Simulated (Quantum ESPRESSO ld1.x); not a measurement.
Values are calculated unless marked as measured or tabulated.
Orbital energies (hartree) of the nobelium ion No2+, [Rn] 5f14: non-relativistic, with first-order perturbation theory as ld1.x prints it (mass-velocity, Darwin and spin-orbit terms), and from the self-consistent Dirac equation with open shells shared by 2j + 1. Spin-unpolarised spherical Kohn-Sham, PBE, point nucleus, ld1.x of Quantum ESPRESSO 7.5.

orbital,non-rel.,first order,Dirac
1s1/2,-4574.25,-5285.44,-5512.92
2s1/2,-810.159,-1007.37,-1072.75
2p1/2,-786.606,-979.695,-1036.88
2p3/2,-786.606,-824.461,-798.013
3s1/2,-211.130,-265.529,-279.569
3p1/2,-199.336,-251.632,-263.439
3p3/2,-199.336,-215.766,-206.915
3d3/2,-177.296,-192.317,-182.808
3d5/2,-177.296,-182.126,-172.152
4s1/2,-56.1499,-72.2101,-75.5890
4p1/2,-50.5009,-65.4620,-68.1418
4p3/2,-50.5009,-55.7286,-52.6608
4d3/2,-39.9129,-44.3514,-41.2859
4d5/2,-39.9129,-41.7903,-38.5784
4f5/2,-25.0772,-26.4339,-23.5888
4f7/2,-25.0772,-25.6256,-22.8279
5s1/2,-12.4951,-16.9704,-17.8619
5p1/2,-10.1645,-14.0967,-14.7683
5p3/2,-10.1645,-11.5846,-10.6943
5d3/2,-6.0097,-7.0361,-6.2661
5d5/2,-6.0097,-6.4724,-5.6704
5f5/2,-1.0610,-1.2489,-0.8084
5f7/2,-1.0610,-1.1480,-0.7223
6s1/2,-1.9646,-2.7213,-2.8946
6p1/2,-1.3414,-1.8734,-1.9760
6p3/2,-1.3414,-1.5352,-1.3647

First order keeps the non-relativistic potential frozen, so it lacks the indirect effect: the contracted s and p shells screen the nucleus better and push d and f levels up in the self-consistent Dirac solution.

Of two timed runs behind this, the shorter took 0.68 s of wall time and the longer 0.88 s, on one thread (processor not recorded).
